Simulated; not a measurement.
Db, configuration [Rn] 5f14 6d3 7s2 (the NIST ground configuration).

Method: Dirac Kohn-Sham, PBE, spin-unpolarised, spherical densities, point nucleus; open shells are shared between the two j in proportion to 2j + 1; computed with a radial shooting solver on a logarithmic mesh with Libxc functionals.

Energy parts (hartree):
part                        energy
total                  -39792.9931
kinetic                 53907.1988
electron-nucleus      -107564.7511
Hartree                 14483.0652
exchange-correlation     -618.5060

Orbitals (lengths in bohr, moments of r in powers of bohr; r(max) is where P^2 peaks):
1s1/2: occ. 2; eigenvalue (hartree) -5946.581; <r> 0.01100; r(max) 0.006165; <r^4> 9.201e-08; <1/r> 162.0
2s1/2: occ. 2; eigenvalue (hartree) -1171.608; <r> 0.04529; r(max) 0.03895; <r^4> 0.00001157; <1/r> 42.32
2p1/2: occ. 2; eigenvalue (hartree) -1133.078; <r> 0.03589; r(max) 0.02651; <r^4> 6.329e-06; <1/r> 42.04
2p3/2: occ. 4; eigenvalue (hartree) -854.0203; <r> 0.04810; r(max) 0.03735; <r^4> 0.00001576; <1/r> 26.61
3s1/2: occ. 2; eigenvalue (hartree) -307.6881; <r> 0.1191; r(max) 0.1112; <r^4> 0.0004138; <1/r> 15.02
3p1/2: occ. 2; eigenvalue (hartree) -290.4497; <r> 0.1111; r(max) 0.1021; <r^4> 0.0003427; <1/r> 14.85
3p3/2: occ. 4; eigenvalue (hartree) -223.9497; <r> 0.1328; r(max) 0.1232; <r^4> 0.0006628; <1/r> 10.74
3d3/2: occ. 4; eigenvalue (hartree) -198.6847; <r> 0.1136; r(max) 0.09370; <r^4> 0.0004049; <1/r> 10.65
3d5/2: occ. 6; eigenvalue (hartree) -186.4917; <r> 0.1197; r(max) 0.09904; <r^4> 0.0004824; <1/r> 9.960
4s1/2: occ. 2; eigenvalue (hartree) -84.34630; <r> 0.2564; r(max) 0.2464; <r^4> 0.007923; <1/r> 6.408
4p1/2: occ. 2; eigenvalue (hartree) -76.34541; <r> 0.2530; r(max) 0.2416; <r^4> 0.007826; <1/r> 6.273
4p3/2: occ. 4; eigenvalue (hartree) -57.90126; <r> 0.2937; r(max) 0.2809; <r^4> 0.01391; <1/r> 4.872
4d3/2: occ. 4; eigenvalue (hartree) -45.86292; <r> 0.2862; r(max) 0.2672; <r^4> 0.01356; <1/r> 4.702
4d5/2: occ. 6; eigenvalue (hartree) -42.70728; <r> 0.2974; r(max) 0.2777; <r^4> 0.01569; <1/r> 4.459
4f5/2: occ. 6; eigenvalue (hartree) -26.85356; <r> 0.2782; r(max) 0.2295; <r^4> 0.01374; <1/r> 4.232
4f7/2: occ. 8; eigenvalue (hartree) -25.95245; <r> 0.2835; r(max) 0.2340; <r^4> 0.01471; <1/r> 4.141
5s1/2: occ. 2; eigenvalue (hartree) -20.20747; <r> 0.5151; r(max) 0.4965; <r^4> 0.1229; <1/r> 2.928
5p1/2: occ. 2; eigenvalue (hartree) -16.82840; <r> 0.5283; r(max) 0.5049; <r^4> 0.1394; <1/r> 2.806
5p3/2: occ. 4; eigenvalue (hartree) -11.84512; <r> 0.6120; r(max) 0.5815; <r^4> 0.2510; <1/r> 2.263
5d3/2: occ. 4; eigenvalue (hartree) -7.04803; <r> 0.6599; r(max) 0.6090; <r^4> 0.3639; <1/r> 2.048
5d5/2: occ. 6; eigenvalue (hartree) -6.32488; <r> 0.6873; r(max) 0.6320; <r^4> 0.4291; <1/r> 1.947
6s1/2: occ. 2; eigenvalue (hartree) -3.07504; <r> 1.111; r(max) 1.022; <r^4> 2.721; <1/r> 1.234
6p1/2: occ. 2; eigenvalue (hartree) -2.01105; <r> 1.220; r(max) 1.096; <r^4> 4.159; <1/r> 1.107
6p3/2: occ. 4; eigenvalue (hartree) -1.17681; <r> 1.492; r(max) 1.310; <r^4> 9.609; <1/r> 0.8693
5f5/2: occ. 6; eigenvalue (hartree) -0.91284; <r> 0.8890; r(max) 0.7160; <r^4> 1.721; <1/r> 1.484
5f7/2: occ. 8; eigenvalue (hartree) -0.79053; <r> 0.9158; r(max) 0.7311; <r^4> 1.992; <1/r> 1.441
7s1/2: occ. 2; eigenvalue (hartree) -0.23657; <r> 3.121; r(max) 2.637; <r^4> 195.0; <1/r> 0.4053
6d3/2: occ. 1.2; eigenvalue (hartree) -0.13372; <r> 2.415; r(max) 1.762; <r^4> 104.6; <1/r> 0.5437
6d5/2: occ. 1.8; eigenvalue (hartree) -0.09261; <r> 2.690; r(max) 1.902; <r^4> 174.6; <1/r> 0.4903
7p1/2: occ. 0; eigenvalue (hartree) -0.07955; <r> 4.245; r(max) 3.358; <r^4> 783.2; <1/r> 0.2974
7p3/2: occ. 0; eigenvalue (hartree) -0.03648; <r> 5.666; r(max) 4.394; <r^4> 2598; <1/r> 0.2214

The highest occupied level is 6d5/2 at -2.520 eV. Summed over all electrons, <r^2> = 87.87 bohr^2, which gives a Langevin (diamagnetic) susceptibility term of -69.6 x 10^-6 cm^3/mol. For comparison, the ionisation energy in NIST's Atomic Spectra Database is 6.8 eV (theoretical). In exact Kohn-Sham theory the highest level is minus the ionisation energy, but local and semilocal functionals leave it too shallow, through self-interaction and a potential that decays too fast; potentials with the right tail come closer. The density falls to 0.001 e/bohr^3 at r = 4.91 bohr.

Beside tabulated values, note that spin-unpolarised runs miss the spin-polarisation part of the exchange energy of open shells.

Cost: the calculation behind this needed 0.26 s of wall time on one thread (processor not recorded).
